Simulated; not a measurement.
Ra45+, 43 electrons, occupied as [Kr] 4d7 (the NIST ground configuration).

All-electron calculation, scalar-relativistic Kohn-Sham, PBE, spin-unpolarised, spherical densities, point nucleus. Program: a radial shooting solver on a logarithmic mesh with Libxc functionals.

Energy parts (eV):
total: -643232.22
kinetic: 749867.50
electron-nucleus: -1524708.47
Hartree: 141127.81
exchange-correlation: -9519.05

Orbitals (lengths in bohr, moments of r in powers of bohr; r(90%) holds 90 % of the orbital's charge):
\begin{tabular}{lrrrr}
orbital & occ. & eigenvalue (eV) & <r^2> & r(90%) \\ \hline
1s & 2 & -106349.1 & 0.0002957 & 0.0268 \\
2s & 2 & -21264.15 & 0.004445 & 0.0953 \\
2p & 6 & -18239.99 & 0.003894 & 0.0922 \\
3s & 2 & -6817.128 & 0.02803 & 0.229 \\
3p & 6 & -5963.896 & 0.02944 & 0.238 \\
3d & 10 & -5190.158 & 0.02429 & 0.223 \\
4s & 2 & -3010.552 & 0.1150 & 0.453 \\
4p & 6 & -2703.106 & 0.1268 & 0.478 \\
4d & 7 & -2398.212 & 0.1277 & 0.487 \\
\end{tabular}

The highest occupied level is 4d at -2398.2 eV. Summed over all electrons, <r^2> = 2.393 bohr^2, which gives a Langevin (diamagnetic) susceptibility term of -1.9 x 10^-6 cm^3/mol.

Timing: the calculation behind this took 0.12 s (wall time) on one thread (processor not recorded).
